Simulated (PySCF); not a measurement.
CH, charge +1, singlet, geometry from GFN2-xTB (a state made from the parent by changing its charge). Base run: B3LYP/STO-3G (PySCF).

The PySCF input:
```python
from pyscf import gto, scf, dft

mol = gto.M(
    atom='''
C    -0.00000000   -0.00000000   -0.17147693
H     0.00000000    0.00000000    1.02886157
''',
    basis='sto-3g',
    charge=1,
    verbose=4,
)

mf = dft.RKS(mol)
mf.xc = 'b3lyp'
mf.kernel()
mo_i, mo_e, stable_i, stable_e = mf.stability(internal=True, external=True, return_status=True, nroots=6, tol=1e-6)
print('internally stable:', stable_i, ' externally stable:', stable_e)
if not stable_e:
    umf = mf.to_uhf() if not hasattr(mf, 'xc') else mf.to_uks()
    umf.scf_summary = {}
    umf.kernel(umf.make_rdm1(mo_e, umf.mo_occ))
```

The bond that is stretched is that between atoms 2 and 1. A test that says stable can miss a lower solution.

Variants of this job, named by their change:

| change | ΔE vs base (eV) | <S^2> | E after following the instability (Eh) | <S^2> there | HOMO-LUMO gap (eV) | stability test says | outcome |
|---|---|---|---|---|---|---|---|
| base | 0.00 | 0.000 | -37.63545 | 0.29 | 4.75 | external instability | converged |
| bond × 1.25 | 0.68 | 0.000 | -37.60947 | 0.26 | 4.33 | external instability | converged |
| bond × 1.5 | 2.00 | 0.000 | -37.56259 | 0.36 | 3.68 | external instability | converged |
| bond × 1.8 | 3.45 | 0.000 | -37.51731 | 0.45 | 2.98 | external instability | converged |
| bond × 2.2 | - | - | - | - | - | - | not converged |
| bond × 3.0 | - | - | - | - | - | - | not converged |

Where a bond breaks into two radicals, a solution with restricted orbitals usually stops being the lowest and lies too high; an unrestricted one lies lower at the price of spin contamination, which <S^2> shows.
